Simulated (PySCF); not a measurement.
Isomers of C9H16, one GFN2-xTB conformer each. Single-point energies are computed at PBE0/pcSseg-1 (PySCF, gas phase, no added dispersion term), electronic only.

Question: Rank them by PBE0/pcSseg-1 energy, lowest first (kcal/mol).
A. `[CH3:1][CH2:2][CH2:3][C@@:4]12[CH2:5][CH2:6][CH2:7][C@@H:8]1[CH2:9]2` with C1–C2–C3–C4 64°, C2–C3–C4–C5 60°, C3–C4–C5–C6 158°, C4–C5–C6–C7 -27°, C5–C6–C7–C8 27°, C6–C7–C8–C9 48°
B. `[CH:1]#[C:2][CH2:3][CH2:4][C@H:5]([CH3:6])[CH2:7][CH2:8][CH3:9]` with C2–C3–C4–C5 59°, C3–C4–C5–C6 -174°, C4–C5–C7–C8 58°, C5–C7–C8–C9 177°
C. `[CH2:1]=[CH:2][CH2:3]/[C:4](=[CH:5]\[CH3:6])[CH2:7][CH2:8][CH3:9]` with C1–C2–C3–C4 -113°, C2–C3–C4–C5 -94°, C3–C4–C7–C8 85°, C4–C7–C8–C9 180°
D. `C[C@@H]1C[C@H]2CC[C@@H](C1)C2`
E. `[CH:1]#[C:2][CH2:3][C@@H:4]([CH3:5])[CH2:6][CH:7]([CH3:8])[CH3:9]` with C2–C3–C4–C5 -66°, C3–C4–C6–C7 58°, C4–C6–C7–C8 180°
F. `C(C#CCC(C)(C)C)C`
G. `[CH2:1]=[CH:2][C@@H:3]1[CH2:4][CH2:5][CH2:6][CH2:7][C@H:8]1[CH3:9]` with C1–C2–C3–C4 -115°, C2–C3–C4–C5 -179°, C3–C4–C5–C6 58°, C4–C5–C6–C7 -58°, C5–C6–C7–C8 58°

Answer: D (0.0), G (17.3), A (21.0), C (39.4), F (45.5), E (53.1), B (54.8).

As drawn, the highest has a C≡C bond, which the lowest lacks. Neighbours under 2.5 kcal/mol apart (C#CC[C@@H](C)CC(C)C and C#CCC[C@H](C)CCC) can change places with a better method, another conformer or zero-point energy. GFN2-xTB itself gives, in the same order: 0.0, 27.5, 24.1, 56.5, 53.1, 61.5, 63.7. Both levels put the same isomer lowest; measured from each level's own lowest isomer, the values differ by up to 17.1 kcal/mol (C=CC/C(=C\C)CCC: 56.5 against 39.4).

Q: Which frontier levels, dipoles and rotational constants go with these structures?

A: 
```csv
SMILES,"HOMO (eV, PBE0/pcSseg-1)",LUMO (eV),dipole (D),"A, B, C (MHz)"
C[C@@H]1C[C@H]2CC[C@@H](C1)C2,-8.15,1.28,0.09,"2690, 1464, 1306"
C=C[C@@H]1CCCC[C@H]1C,-7.27,0.55,0.40,"2394, 1308, 920.5"
CCC[C@@]12CCC[C@@H]1C2,-7.32,1.43,0.24,"3291, 1059, 993.9"
C=CC/C(=C\C)CCC,-6.68,0.17,0.32,"1644, 1068, 704.0"
CCC#CCC(C)(C)C,-7.10,1.19,0.28,"3213, 733.7, 695.2"
C#CC[C@@H](C)CC(C)C,-7.69,1.05,0.62,"2115, 1016, 870.8"
C#CCC[C@H](C)CCC,-7.65,1.08,0.68,"2212, 873.9, 748.3"
```

Timing: 7 timed runs behind this (PBE0/pcSseg-1 NMR shielding; inputs of 25 atoms) took 27 to 94 s of wall time each (median 61 s), on one thread of Arm Neoverse V1 (where recorded). Some hosts were shared with other jobs.
